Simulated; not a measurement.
Consider the ligand exchange at the Al–N bond: `CC[N]([AlH2])[SiH3]` + `[SiH3]N[SiH3]` → `[AlH2][N]([SiH3])[SiH3]` + `CCN[SiH3]`.

Calculated with an electronic-structure code (gas phase, PBE0-D4/def2-TZVP geometries, no zero-point term in ΔE). CCSD(T)/CBS adds triple-zeta CCSD(T) − MP2 to the extrapolated MP2 energy (def2 sets, frozen cores). This one scheme is used for every species. DFT in def2-TZVPP. B3LYP here is the variant with VWN-RPA as its local correlation; programs differ in this. HSE06 is defined as in plane-wave codes. Each species was taken in one conformer, which may not be the lowest.

| level | ΔE (kcal/mol) | difference from CCSD(T)/CBS |
| --- | --- | --- |
| LDA (SPW92) | -1.1 | 0.2 |
| PBE-D4 | -1.3 | 0.0 |
| revPBE-D4 | -1.0 | 0.3 |
| BLYP-D4 | -0.7 | 0.6 |
| r2SCAN-D4 | -1.5 | -0.2 |
| B97M-V | -0.9 | 0.4 |
| PBE0-D4 | -1.6 | -0.3 |
| r2SCANh-D4 | -1.6 | -0.3 |
| r2SCAN0-D4 | -1.7 | -0.4 |
| HSE06-D4 | -1.6 | -0.3 |
| BHLYP-D4 | -1.5 | -0.2 |
| CAM-B3LYP-D4 | -1.1 | 0.2 |
| ωB97X-V | -1.4 | -0.1 |
| ωB97M-V | -1.4 | -0.1 |
| B2PLYP | -1.3 | 0.0 |
| PBE-QIDH | -1.7 | -0.4 |
| PBE | -1.5 | -0.2 |
| revPBE | -1.8 | -0.5 |
| PBE0 | -1.8 | -0.5 |
| B3LYP | -1.4 | -0.1 |
| r2SCANh | -1.7 | -0.4 |
| r2SCAN0 | -1.8 | -0.5 |
| HSE06 | -1.8 | -0.5 |
| CAM-B3LYP | -1.4 | -0.1 |
| LC-ωPBE | -1.8 | -0.5 |
| RPA@PBE/def2-TZVPP | -1.0 | 0.3 |
| HF/def2-SVP | -2.4 | -1.1 |
| MP2/def2-SVP | -1.1 | 0.2 |
| CCSD/def2-SVP | -1.4 | -0.1 |
| CCSD(T)/def2-SVP | -1.2 | 0.1 |
| HF/def2-TZVPP | -2.2 | -0.9 |
| MP2/def2-TZVPP | -1.1 | 0.2 |
| SCS-MP2/def2-TZVPP | -1.2 | 0.1 |
| CCSD/def2-TZVPP | -1.3 | 0.0 |
| CCSD(T)/def2-TZVPP | -1.2 | 0.1 |
| HF/def2-QZVPP | -2.2 | -0.9 |
| MP2/def2-QZVPP | -1.2 | 0.1 |
| SCS-MP2/def2-QZVPP | -1.2 | 0.1 |
| HF/CBS(def2) | -2.2 | -0.9 |
| CCSD/CBS(def2) | -1.5 | -0.2 |
| CCSD(T)/CBS | -1.3 | 0 |

Largest T1 diagnostic among the species: 0.012.

In def2-TZVPP, CCSD(T) changes the Hartree–Fock value by +1.0 kcal/mol (the triples alone add +0.2 kcal/mol) and MP2 changes it by +1.1 kcal/mol. Leaving LDA and LC-ωPBE aside and taking each functional with its dispersion term where it has one, the values spread over 1.0 kcal/mol, from r2SCAN0-D4 to BLYP-D4.

CCSD(T)/CBS has its own doubt, a few kJ/mol and more with outer-core shells, so smaller differences from it don't rank the levels.

Wall times of runs on species here (10 to 15 atoms): revPBE-D4/def2-TZVPP single point (4 runs), 1.6 to 9.1 s each; PBE0-D4/def2-TZVPP single point (4 runs), 1.9 to 10 s each; r2SCAN-D4/def2-TZVPP single point (4 runs), 3 to 14 s each; B3LYP-D4/def2-TZVPP single point (4 runs), 3.1 to 15 s each; wB97M-V/def2-TZVPP single point (4 runs), 7 to 24 s each; PBE0-D4/def2-TZVP vibrational analysis (4 runs), 86 s to 5.6 min each. They ran on 2 to 4 threads of various AMD EPYC, Arm Neoverse and Intel Xeon processors (where recorded). Some hosts were shared with other jobs. The program was a development build.
